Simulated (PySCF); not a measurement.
Finite-field polarisability of Cd⁺ (cadmium, charge +1)

[Kr] 4d10 5s1, 2S determinant. Calculation: PySCF 2.14, in ANO-RCC-VTZP (7s6p4d2f1g, 68 functions); the spin-free X2C one-electron Hamiltonian (Gaussian nucleus). Frozen: [Kr]. Energy changes in a uniform field (μhartree):

```
axis  F (au)        HF       MP2      CCSD   CCSD(T)
   x  0.0025   -96.828   -65.912   -76.707   -74.994
   x   0.005  -387.082  -263.843  -306.769  -299.937
```

**Question.** Derive α along x at CCSD(T) from the two fields.

**Answer.** With ΔE = −αF²/2 − γF⁴/24, α = −(16 ΔE(F) − ΔE(2F))/(6F²) = 24.00 bohr³.

**Question.** And the mean polarisability at each level?

**Answer.** HF 30.99, MP2 21.09, CCSD 24.55, CCSD(T) 24.00 bohr³.

The basis has no added diffuse functions, which lowers α.
